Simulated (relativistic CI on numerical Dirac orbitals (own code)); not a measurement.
Computed by Dirac-Coulomb-Breit CI, orbitals from a KLI potential per configuration, model QED (radiative potential, 1s self-energy scaled to tabulated hydrogen-like ionisation energies), unscaled Slater integrals (own radial code, finite nucleus).

CI space (outside the closed core 1s2): 2s2 2p5, 2s 2p6, 2s2 2p4 3s, 2s2 2p4 3p, 2s2 2p4 3d, 2p6 3s, 2p6 3p, 2s 2p5 3s, 2p6 3d, 2s 2p5 3p, 2s2 2p4 4s, 2s2 2p4 4p, 2s 2p5 3d, 2s2 2p4 4d, 2s2 2p3 3s2, 2s2 2p4 4f, 2s2 2p3 3s 3p, 2s2 2p4 5s, 2s2 2p3 3s 3d, 2s2 2p4 5p, 2s2 2p3 3p2, 2s2 2p4 5d, 2s2 2p4 5f, 2s2 2p4 5g, 2s2 2p3 3p 3d, 2s2 2p3 3d2, 2s 2p4 3s2, 2s 2p5 4s, 2s 2p5 4p, 2s 2p4 3s 3p, 2s 2p5 4d, 2s 2p5 4f, 2s 2p4 3s 3d, 2s 2p4 3p2, 2s 2p4 3p 3d, 2s 2p5 5s. Levels of other configurations are missing.

At this charge energies of transitions that change n are usually good to better than 1 %, and those within a shell (Δn = 0) to a few per cent.

Outline of the computed level scheme of Bh XCIX. Lowest level of each configuration: 2s2 2p5 2P°_3/2 at 0.0 eV; 2s 2p6 2S_1/2 at 9420.9 eV; 2s2 2p4 3s 4P_5/2 at 17140.9 eV; 2s2 2p4 3p 2D°_5/2 at 17389.9 eV; 2s2 2p4 3d 2F_7/2 at 20072.1 eV; 2s2 2p4 4s 4P_5/2 at 25760.5 eV; 2s2 2p4 4p 2D°_5/2 at 25859.2 eV; 2s 2p5 3s 4P°_5/2 at 26479.5 eV; 2s 2p5 3p 2D_5/2 at 26732.8 eV.

Some strong electric-dipole decays among the lowest 45 levels: 2s2 2p4 3d 2P_3/2 → 2s2 2p5 2P°_3/2 (9.2e+15 s⁻¹); 2s2 2p4 3d 2D_5/2 → 2s2 2p5 2P°_3/2 (8.4e+15 s⁻¹); 2s2 2p4 3d 2D_5/2 → 2s2 2p5 2P°_3/2 (4.2e+15 s⁻¹); 2s2 2p4 3d 2P_1/2 → 2s2 2p5 2P°_3/2 (3.4e+15 s⁻¹); 2s 2p5 3p 2D_5/2 → 2s2 2p5 2P°_3/2 (2.8e+15 s⁻¹); 2s2 2p4 3d 4P_1/2 → 2s2 2p5 2P°_3/2 (2.0e+15 s⁻¹); 2s2 2p4 3s 2P_3/2 → 2s2 2p5 2P°_3/2 (1.7e+15 s⁻¹); 2s 2p5 3s 2P°_1/2 → 2s 2p6 2S_1/2 (1.1e+15 s⁻¹).

LS names give the leading component of a level, which can be under half, so a name can repeat, a term be missing and a line seem to break the LS rules.

Cost: the run behind this needed 4.1 s of wall time on one thread (processor not recorded).
